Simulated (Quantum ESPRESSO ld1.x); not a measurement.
The numbers below are computed, except where a source is named.
Initial-state core-level shifts of the berkelium ion Bk2+ when its valence configuration changes from [Rn] 5f9. Level of theory: Dirac Kohn-Sham, PBEsol, spin-unpolarised, spherical densities, point nucleus; open shells fill j = l - 1/2 first (ld1.x of Quantum ESPRESSO 7.5). Shifts are changes of the shell-averaged eigenvalues in eV (positive: less bound).

| valence | 2s | 3p | 3d | 4f |
|---|---|---|---|---|
| 5f8.5 7s0.5 | -3.200 | -3.342 | -3.338 | -3.347 |
| 5f8 7s1 | -6.614 | -6.914 | -6.906 | -6.916 |
| 5f8 7p1 | -7.618 | -7.914 | -7.907 | -7.919 |
| 5f8 6d1 | -4.773 | -5.110 | -5.094 | -5.119 |
| 5f7 7p2 | -15.927 | -16.586 | -16.571 | -16.563 |
| 5f7 7s2 | -13.993 | -14.653 | -14.637 | -14.625 |
| 5f8 6d0.5 7p0.5 | -6.184 | -6.502 | -6.490 | -6.509 |

Run times: 8 timed runs behind this needed 0.94 to 1.3 s of wall time each (median 0.99 s), on one thread (processor not recorded).
